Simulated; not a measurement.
Reactions of CH4ClFGeO, SMILES `C[O][GeH]([F])[Cl]`.

Gas-phase electronic energies from the program, PBE0-D4/def2-TZVP geometries. CBS: MP2 limit from def2 TZ/QZ plus the TZ coupled-cluster correction, frozen cores. This one scheme is used for every species. Functionals use def2-TZVPP. B3LYP here is the variant with VWN-RPA as its local correlation; programs differ in this. def2 core potentials past Kr. For Ge, In, Sn outer-core shells are correlated without core-valence functions, which leaves a few kJ/mol of doubt a bond. Scalar relativity is left out up to krypton. Each species was taken in one conformer, which may not be the lowest.

```
                                                                               reaction  CCSD(T)/CBS(def2) (eV)
`C[O][GeH]([F])[Cl]` + `[F][In]([Cl])[Cl]` → `[F][GeH]([F])[Cl]` + `C[O][In]([Cl])[Cl]`                       ?
                              `C[O][GeH]([F])[Cl]` + CH₃OH → `C[O][GeH]([F])[O]C` + HCl                       ?
      `C[O][GeH]([F])[Cl]` + `[CH3][SnH2][F]` → `C[O][GeH]([F])[F]` + `[CH3][SnH2][Cl]`                   -0.40
      `C[O][GeH]([F])[Cl]` + `N#[C][AlH][OH]` → `C[O][GeH]([F])[C]#N` + `[OH][AlH][Cl]`                   -0.38
 `C[O][GeH]([F])[Cl]` + `O[SiH2][AlH][Cl]` → `C[O][GeH]([OH])[Cl]` + `F[SiH2][AlH][Cl]`                   -0.21
                                           `C[O][GeH]([F])[Cl]` → `[F][Ge][Cl]` + CH₃OH                    0.83
         `C[O][GeH]([F])[Cl]` + `CB(S)O[SiH3]` → `C[O][GeH]([F])[SH]` + `CB(Cl)O[SiH3]`                   -0.09
```

Q: Fill in the missing values. (Estimate.)

A: Computed: `C[O][GeH]([F])[Cl]` + `[F][In]([Cl])[Cl]` → `[F][GeH]([F])[Cl]` + `C[O][In]([Cl])[Cl]`: +0.02 eV; `C[O][GeH]([F])[Cl]` + CH₃OH → `C[O][GeH]([F])[O]C` + HCl: +0.26 eV.

Largest T1 diagnostic: 0.015, for `C[O][In]([Cl])[Cl]`.

Wall-clock times of runs on species here (2 to 13 atoms): PBE0-D4/def2-TZVPP single point (20 runs), 0.2 to 7 s each on 2 to 4 threads, plus one NVIDIA H100 GPU for one of the runs; PBE0-D4/def2-TZVP vibrational analysis (18 runs), 1.5 s to 3.4 min each on 2 to 4 threads. They ran on various AMD EPYC, Arm Neoverse and Intel Xeon processors (where recorded). Some hosts and some GPUs were shared, and the program was a development build.
